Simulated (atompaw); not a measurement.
# Building the PAW (atompaw) potential for tantalum (PBEsol, scalar-relativistic).

The input file (atompaw 4.2.0.5):

```
Ta 73
GGA-PBESOL scalarrelativistic loggrid 2001 logderivrange -7 5 301
6 6 5 4 0 0
6 1 0
5 2 3
0 0 0
c
c
c
c
v
v
c
c
c
v
v
c
c
v
c
2
2.65 1.90 1.90 1.75
n
n
y
3.55
n
custom polynom vanderbiltortho sinc
3 -0.5 troulliermartins
1.65
2.25
2.20
2.65
2.65
2.65
PWSCFOUT
UPFDX 0.0125d0 UPFXMIN -7.d0 UPFZMESH 73.d0
END
```

Command:

```bash
atompaw < Ta.input > Ta.log
```

The program printed (summary file):

```
[... start of the log left out ...]
   Valence                  :     -717.10050191274308

 PAW parameters:
       lmax =            2
         rc =    2.6668654622231638
        irc =         1503
   rc_shape =    1.9083606213023012
    rc_vloc =    1.9083606213023012
    rc_core =    1.7581927292924693
   Vloc: Norm-conserving Troullier-Martins with l= 3;e=  -5.0000E-01
   Projector type: polynomial pseudization + Vanderbilt ortho.
   Sinc^2 compensation charge shape zeroed at   1.9084E+00

 Number of basis functions     6
 No.   n  nodes  l      Energy         Cp coeff         Occ
  1    5    4    0   -0.5367730E+01 -0.5047531E+00  0.2000000E+01
  2    6    5    0   -0.4020935E+00 -0.2019853E+02  0.2000000E+01
  3    5    3    1   -0.2897057E+01  0.5724362E+00  0.6000000E+01
  4    6    4    1   -0.1002281E+00  0.1577727E+02  0.0000000E+00
  5    5    2    2   -0.2661129E+00  0.7832897E+02  0.3000000E+01
  6  999    3    2    0.3550000E+01 -0.7268188E+02  0.0000000E+00

 Eigenvalues of overlap operator (in the basis of projectors):
    1       -3.22408587E+02
    2        1.38241467E+00
    3        1.88422096E+00
    4        4.64820523E+00
    5        1.89447104E+04
    6        3.77072578E+09

The overlap operator has at least one negative eigenvalue!
It might be not positive definite...
Program is stopping.
This probably means that your projectors are too similar
or that your PAW basis is incomplete.
Advice: try to change your input parameters (f.i. : reference energies).
```

The run stopped because the overlap operator built from these waves and projectors is not positive definite.

The run took about 33 s on one core of a shared server CPU.
